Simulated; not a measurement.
Results of a calculation; reference values are marked as such.
Species: Tb2+. Configuration: [Xe] 4f8 6p1 (not the ground configuration). Level of theory: scalar-relativistic Kohn-Sham, exchange-only LDA, spin-polarised, spherical densities, finite nucleus; open shells are filled with parallel spins first (spin-orbit coupling, left out, can overturn this in heavy ions); Fermi nuclear charge, rms radius 5.06 fm (a radial shooting solver on a logarithmic mesh with Libxc functionals).

Radial electron density D(r) = 4 pi r^2 rho(r):

r (bohr),D(r) (e/bohr),spin D(r)
0.003603,29.84,-0.0000213
0.004194,36.10,-0.0000207
0.004922,43.51,-0.0000159
0.00573,51.19,-0.00000417
0.00667,59.20,0.0000194
0.007828,67.57,0.0000652
0.009113,74.89,0.000140
0.01061,80.94,0.000260
0.01235,85.10,0.000448
0.01449,86.92,0.000745
0.01687,86.12,0.00115
0.01964,83.34,0.00170
0.02305,79.59,0.00243
0.02683,77.09,0.00323
0.03124,77.60,0.00401
0.03666,82.85,0.00454
0.04268,92.12,0.00441
0.04968,103.3,0.00330
0.05784,112.5,0.00109
0.06788,115.6,-0.00160
0.07902,110.5,-0.00170
0.09199,99.90,0.00699
0.108,89.66,0.0393
0.1257,87.21,0.114
0.1463,93.03,0.267
0.1717,101.2,0.567
0.1999,100.7,1.05
0.2327,87.27,1.79
0.2709,66.09,2.81
0.3179,48.31,4.17
0.3701,43.85,5.54
0.4308,48.44,6.73
0.5056,52.19,7.43
0.5886,47.79,7.41
0.6852,37.08,6.79
0.8041,25.36,5.71
0.9361,17.84,4.51
1.09,13.80,3.29
1.269,11.20,2.16
1.489,8.402,1.19
1.733,5.563,0.564
2.018,3.132,0.246
2.368,1.479,0.179
2.756,0.7339,0.249
3.209,0.4742,0.333
3.766,0.3801,0.351
4.384,0.2897,0.285
5.103,0.1772,0.177
5.941,0.08182,0.0818
6.972,0.02571,0.0257
8.117,0.005953,0.00595
9.449,0.0009295,0.000929

D(r) has 4 maxima, at r = 0.0148, 0.0663, 0.185, 0.506 bohr, and minima at 0.0284, 0.122, 0.361 bohr, inside which lie 1.93, 11.17, 29.35 electrons.

The calculation behind this took 0.27 s (wall time) on one thread (processor not recorded).
